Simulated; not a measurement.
Results of a calculation; reference values are marked as such.
Correlation energies from several functionals, in hartree. Species: Cd2+ [Kr] 4d10; Tc [Kr] 4d5 5s2; In3+ [Kr] 4d10. Code: a radial shooting solver on a logarithmic mesh with Libxc functionals. Model: non-relativistic Kohn-Sham, exchange-only LDA, spin-polarised, spherical densities, point nucleus. Every spin shell is full or empty, so the densities are truly spherical. Functionals are evaluated on that one density, not self-consistently.

functional     Cd2+       Tc     In3+
PW92        -4.4698  -3.9328  -4.5262
VWN5        -4.4897  -3.9507  -4.5463
PZ          -4.4676  -3.9251  -4.5241
Wigner      -2.4773  -2.1771  -2.4846
Chachiyo    -4.4109  -3.8736  -4.4677
PBE         -2.4879  -2.1413  -2.5180
LYP         -2.3663  -2.0756  -2.3854
AM05        -4.1637  -3.6498  -4.2190
SCAN        -2.4747  -2.1581  -2.4973
B95         -3.0298  -2.5911  -3.0773

Run times: 3 timed runs behind this needed 0.17 to 0.25 s of wall time each, on one thread (processor not recorded).
